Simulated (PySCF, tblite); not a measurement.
Complex of CH2NP and hydrogen selenide

A gas-phase complex of CH2NP and hydrogen selenide; neutral, singlet. The structure comes from a short search (6 tight-binding starts) and was relaxed by PBE0-D3(BJ)/def2-SVPD; another way of binding may lie lower. Frequencies by PBE0-D3(BJ)/def2-SVPD show no clear imaginary mode.

| part | name | SMILES | atoms | charge | multiplicity |
| --- | --- | --- | --- | --- | --- |
| 1 | CH2NP | N#CP | 1–5 | 0 | 1 |
| 2 | hydrogen selenide | [SeH2] | 6–8 | 0 | 1 |

Coordinates in Å:
```
N1      1.038    0.246    1.531
C2      0.163    0.025    0.804
P3     -1.260   -0.401   -0.196
H4     -1.435    0.919   -0.708
H5     -0.484   -0.840   -1.310
Se6     4.452    1.687    1.172
H7      5.174    1.261    2.378
H8      3.199    1.068    1.638
```

Contacts between parts, classed by geometry: H8···N1 2.314 Å (hydrogen bond, 158°).

Interaction energies are complex less parts, with the parts frozen as they stand in it; counterpoise-corrected, in kcal/mol (PySCF).

Question: Give the interaction energy at each level run.

Answer: 
| level | interaction | superposition error removed |
| --- | --- | --- |
| wB97M-D3(BJ)/def2-TZVPD | -1.83 | -0.09 |
| PBE0-D3(BJ)/def2-TZVPD | -2.30 | -0.09 |

Question: What holds them together? Decompose the wB97M-D3(BJ)/def2-TZVPD energy: frozen parts, their antisymmetrised product, then relaxation.

Answer: electrostatic -3.3, Pauli repulsion +3.7, orbital relaxation -1.6, dispersion correction -0.8 kcal/mol, which sum to the value before the counterpoise correction; the Pauli term holds the exchange-correlation of the frozen density too. Of the attraction, 59 % is electrostatic, 28 % is orbital relaxation, 13 % is dispersion correction.

The parts were also relaxed and run alone, at the levels used for the complex: vibrations by PBE0-D3(BJ)/def2-SVPD; shieldings by PBE0/pcSseg-2; core levels by delta-SCF with SCAN, pcX-2 on the ionised atom and pcseg-1 elsewhere, spin-free X2C (2p3/2 is the spin-free 2p value less a third of a first-order spin-orbit splitting).

Question: How do these values change when the complex forms?

Answer: 
| property | alone | in the complex | change |
| --- | --- | --- | --- |
| Se6–H8 bond (Å) | 1.470 | 1.473 | +0.003 |
| stretch carried by H8 (cm⁻¹, harmonic) | 2463, 2480 | 2433 | -39 from the mean |
| its infrared intensity (km/mol) | 6, 6 | 87 |  |
| shielding of H8 (ppm) | 30.03 | 28.25 | -1.78 |
| shielding of N1 (ppm) | -100.9 | -93.1 | +7.7 |
| shielding of Se6 (ppm) | 2111.9 | 2133.1 | +21.2 |
| P3 2p3/2 core level (eV) | 138.48 | 138.61 | +0.13 |

Shieldings and excitations lack spin-orbit coupling, which matters at and next to atoms heavier than Zn.

The 5 runs behind this took 8.2 min in all, one thread each of Arm Neoverse V2 on a shared host, launched as `OMP_NUM_THREADS=1 python cluster_run.py task.json out`.
